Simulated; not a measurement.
Reactions of Br2HInO (`[OH][In]([Br])[Br]`).

Isolated molecules relaxed with PBE0-D4/def2-TZVP; ΔE leaves out vibrations. CCSD(T)/CBS adds triple-zeta CCSD(T) − MP2 to the extrapolated MP2 energy (def2 sets, frozen cores). This one scheme is used for every species. Functionals use def2-TZVPP. B3LYP here is the variant with VWN-RPA as its local correlation; programs differ in this. Elements past krypton have def2 core potentials. For Br, In, Mg outer-core shells are correlated without core-valence functions, which leaves a few kJ/mol of doubt a bond. Scalar relativity is left out up to krypton. One conformer a species, not always the lowest.

```json
{"reaction": "`[OH][In]([Br])[Br]` + `C[CH2][Mg][F]` → `[OH][In]([F])[Br]` + `C[CH2][Mg][Br]`", "CCSD(T)/CBS(def2) (eV)": "0.53"}
{"reaction": "`[OH][In]([Br])[Br]` + `[OH][InH][Br]` → `[Br][In]([Br])[Br]` + `[OH][InH][OH]`", "CCSD(T)/CBS(def2) (eV)": "-0.01"}
{"reaction": "`[OH][In]([Br])[Br]` + CH₄ → `[CH3][In]([OH])[Br]` + HBr", "CCSD(T)/CBS(def2) (eV)": "?"}
{"reaction": "`[OH][In]([Br])[Br]` + `FC(Cl)Cl` → `[OH][InH][Br]` + `FC(Cl)(Cl)Br`", "CCSD(T)/CBS(def2) (eV)": "?"}
{"reaction": "`[OH][In]([Br])[Br]` + `[NH2][Al]([SH])[CH2]F` → `[NH2][In]([Br])[Br]` + `[OH][Al]([SH])[CH2]F`", "CCSD(T)/CBS(def2) (eV)": "-0.29"}
{"reaction": "`[OH][In]([Br])[Br]` + `[CH3][Al]([OH])[SiH3]` → `[Br][InH][Br]` + `[CH3][Al]([OH])[SiH2]O`", "CCSD(T)/CBS(def2) (eV)": "-0.46"}
```

(1) Fill in the missing values. (Estimate.)

Largest T1 diagnostic: 0.017, for `[OH][InH][OH]`.

Answers

(1) Computed: `[OH][In]([Br])[Br]` + CH₄ → `[CH3][In]([OH])[Br]` + HBr: +1.39 eV; `[OH][In]([Br])[Br]` + `FC(Cl)Cl` → `[OH][InH][Br]` + `FC(Cl)(Cl)Br`: +2.21 eV.

Wall times of runs on species here (2 to 12 atoms): PBE0-D4/def2-TZVPP single point (18 runs), 0.25 to 10 s each on 2 to 4 threads; PBE0-D4/def2-TZVP vibrational analysis (16 runs), 1.7 s to 7.3 min each on 2 to 4 threads, plus one NVIDIA H100 GPU for one of the runs. They ran on various AMD EPYC, Arm Neoverse and Intel Xeon processors (where recorded). Some hosts and some GPUs were shared, and the program was a development build.
